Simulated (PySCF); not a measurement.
Mayer bond orders and bond lengths

Compound: Cu(hfac)(C3H6), C8H7CuF6O2 (singlet state).
Structure used (PBE0-D3(BJ)/def2-SVP), in Å, numbered top down from 1:
```xyz
24
C8H7CuF6O2 angstrom
Cu    -0.1781   -1.1410   -0.0695
O      1.5277   -0.4549   -0.7562
C      1.7424    0.7632   -0.9410
C      3.1599    1.0585   -1.4554
F      3.3770    0.4042   -2.5924
F      4.0578    0.6492   -0.5634
F      3.3665    2.3559   -1.6803
C      0.8770    1.8465   -0.7339
C     -0.4277    1.6890   -0.2505
C     -1.2801    2.9501   -0.0417
F     -2.4187    2.8473   -0.7208
F     -0.6634    4.0627   -0.4388
F     -1.5764    3.0851    1.2496
O     -1.0219    0.6314    0.0595
H      1.2340    2.8486   -0.9551
C     -0.3060   -3.1322    0.2394
C     -1.5035   -2.5265    0.5717
C     -1.9303   -2.1768    1.9654
H      0.4265   -3.3945    1.0114
H     -0.1619   -3.5967   -0.7411
H     -2.2947   -2.4969   -0.1900
H     -2.3712   -1.1692    2.0055
H     -2.7023   -2.8839    2.3134
H     -1.0902   -2.2196    2.6742
```

Bond orders from the PBE0/pcSseg-1 (pcSseg-2 on Cu) density (PySCF). Isolated species at its PBE0-D3(BJ)/def2-SVP geometry, gas phase.

Q: Set the Mayer orders of the bonds between heavy atoms beside their lengths.

A: 
```
   bond  length (Å)  Mayer order
 Cu1–O2       1.963        0.279
Cu1–O14       1.967        0.271
Cu1–C16       2.019        0.550
Cu1–C17       2.022        0.513
  O2–C3       1.251        1.521
  C3–C4       1.537        0.951
  C3–C8       1.402        1.241
  C4–F5       1.330        1.017
  C4–F6       1.330        1.016
  C4–F7       1.333        1.004
  C8–C9       1.400        1.247
 C9–C10       1.536        0.952
 C9–O14       1.252        1.516
C10–F11       1.330        1.017
C10–F12       1.333        1.005
C10–F13       1.332        1.014
C16–C17       1.383        1.456
C17–C18       1.499        1.040
```

By pair of heavy elements: Cu–O: all 2 within 0.02 of one another (0.271 to 0.279). C–Cu: lowest Cu1–C17 (0.513, 2.022 Å), highest Cu1–C16 (0.550, 2.019 Å). C–O: all 2 within 0.02 of one another (1.516 to 1.521). C–C: lowest C3–C4 and C9–C10 (0.951, 1.537 Å), highest C16–C17 (1.456, 1.383 Å). C–F: all 6 within 0.02 of one another (1.004 to 1.017). Bonds named together lie within 0.004.

Q: And the bonds to hydrogen?

A: C–H: 0.93 to 0.96 (7 bonds).

Q: Sum the orders of all bonds at each heavy atom with more than one neighbour.

A: Cu1 1.613, O2 1.800, C3 3.713, C4 3.988, C8 3.433, C9 3.715, C10 3.988, O14 1.787, C16 3.865, C17 3.938, C18 3.890. Orders between atoms that aren't bonded are not in these sums.

The Mayer order sums products of elements of PS (density times overlap matrix) between the two atoms' basis functions, so it depends on the basis set.

The run behind these numbers computed NMR shieldings as well. The run took 4.0 min wall, 8.7 min CPU (grids of density and orbitals included) on Intel Xeon Platinum 8259CL at 2.50 GHz, 2 threads, shared host, and the process peaked at 3.9 GiB of memory.
